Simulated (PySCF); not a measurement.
Several molecules and their computed UV-vis stick spectra, shuffled. Method: PySCF, TDDFT CAM-B3LYP/def2-SVPD, vertical, gas phase, core orbitals frozen in the response. Geometries: GFN2-xTB; one conformer of each isolated species. Triplets are in the Tamm–Dancoff approximation.

A. `[SiH2](C1=C(C)CC1)C`
B. `FCCC1COC1`
C. `C[C@@H](F)[SiH2]C=O`

Lowest singlet levels (six at most, fewer where fewer were computed) with oscillator strengths:

1. 192 nm (f 0.370); 189 nm (f 0.012); 187 nm (f 0.001); 186 nm (f 0.010); 164 nm (f 0.003); 163 nm (f 0.000); T1 4.05 eV
2. 382 nm (f 0.000); 193 nm (f 0.002); 188 nm (f 0.005); 185 nm (f 0.048); 162 nm (f 0.018); 158 nm (f 0.039); T1 2.57 eV
3. 179 nm (f 0.003); 167 nm (f 0.023); 161 nm (f 0.001); 158 nm (f 0.004); 146 nm (f 0.017); 143 nm (f 0.007); T1 6.62 eV

Problem. Match each spectrum to its molecule.

Solution. 1 = A, 2 = C, 3 = B.
- A: S1 at 6.45 eV, HOMO→LUMO (75%), HOMO→LUMO+1 (18%); Löwdin shares by element: HOMO carbon 74% or more (atoms not listed hold the other 26%); LUMO carbon 39% or more, silicon 21% (atoms not listed hold the other 40%); HOMO -8.08 and LUMO 1.16 eV.
- B: S1 at 6.94 eV, HOMO→LUMO+1 (41%), HOMO→LUMO+3 (19%), HOMO→LUMO+2 (15%); Löwdin shares by element: HOMO oxygen 57%, carbon 20% or more, hydrogen 5% or more (atoms not listed hold the other 18%); LUMO carbon 40% or more, hydrogen 8% or more (atoms not listed hold the other 52%); HOMO -8.78 and LUMO 1.28 eV.
- C: S1 at 3.25 eV, HOMO→LUMO (96%); Löwdin shares by element: HOMO oxygen 48%, carbon 21% or more, silicon 12%, hydrogen 10% or more; LUMO carbon 40% or more, oxygen 34%, silicon 13%, hydrogen 6% or more; HOMO -8.71 and LUMO -0.61 eV.

Without π bonds the low states are Rydberg-like; a valence basis with one diffuse set may place them up to an eV too high.

Time and hardware: 3 timed runs behind this (TDDFT CAM-B3LYP/def2-SVPD; inputs of 13 to 19 atoms) took 51 s to 1.8 min of wall time each, on one thread of various Arm Neoverse processors. The hosts were shared with other jobs.
